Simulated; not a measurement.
Results of a calculation; reference values are marked as such.
Question: Species: Cm2+. Configuration: [Rn] 5f8 (the NIST ground configuration). Level of theory: scalar-relativistic Kohn-Sham, PBE, spin-polarised, spherical densities, finite nucleus; open shells are filled with parallel spins first (spin-orbit coupling, left out, can overturn this in heavy ions); Fermi nuclear charge, rms radius 5.8153 fm (a radial shooting solver on a logarithmic mesh with Libxc functionals). Some entries of the table are withheld. Estimate them.

orbital,occ.,eigenvalue (eV),<1/r> (bohr^-1)
1s down,1,-128711.2,132.6
1s up,1,-128711.2,132.6
2s up,1,-24478.22,31.29
2s down,1,-24478.20,31.29
2p up,3,-20034.45,25.51
2p down,3,-20034.43,25.51
3s up,1,-6274.582,11.49
3s down,1,-6273.912,11.49
3p up,3,-5052.963,9.879
3p down,3,-5052.257,9.880
3d up,5,-4058.668,9.118
3d down,5,-4058.116,9.118
4s up,1,-1647.372,5.029
4s down,1,-1646.945,5.029
4p up,3,-1248.787,4.376
4p down,3,-1248.436,4.376
4d up,5,-870.6652,3.952
4d down,5,-870.2748,3.952
4f up,7,-478.8002,3.613
4f down,7,-478.1652,3.613
5s up,1,-382.6817,2.298
5s down,1,-380.5749,2.305
5p up,3,-257.1893,1.968
5p down,3,-254.4292,1.976
5d up,5,-131.2473,1.644
5d down,5,-127.9002,1.651
6s up,1,-67.6105,0.9773
6s down,1,-64.3706,0.9667
6p up,3,-38.0932,(1)
6p down,3,-35.6996,(2)
5f up,7,(3),1.070
5f down,1,(4),1.044

Answer: 
(1) 6p up <1/r> (bohr^-1): 0.7639
(2) 6p down <1/r> (bohr^-1): 0.7477
(3) 5f up eigenvalue (eV): -18.0987
(4) 5f down eigenvalue (eV): -14.8086

Run time: the calculation behind this took 0.25 s on one thread (processor not recorded).
